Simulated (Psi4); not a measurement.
gallium atom (Ga), doublet.

Psi4 was given this input:
```
memory 2 GB

molecule {
0 2
  Ga    0.00000000    0.00000000    0.00000000
}

set basis aug-cc-pvdz
set reference uks

energy('pbe0')
print_variables()
```

**Question.** What number of basis functions does PBE0/aug-cc-pVDZ in Psi4 give?

**Answer.** 36

**Question.** What is the computed total energy (PBE0/aug-cc-pVDZ)?

**Answer.** -1924.4038 Eh

**Question.** What is the computed <S^2> (PBE0/aug-cc-pVDZ)?

**Answer.** 0.754

These values belong to the state on which the SCF converged, which isn't shown to be the lowest.
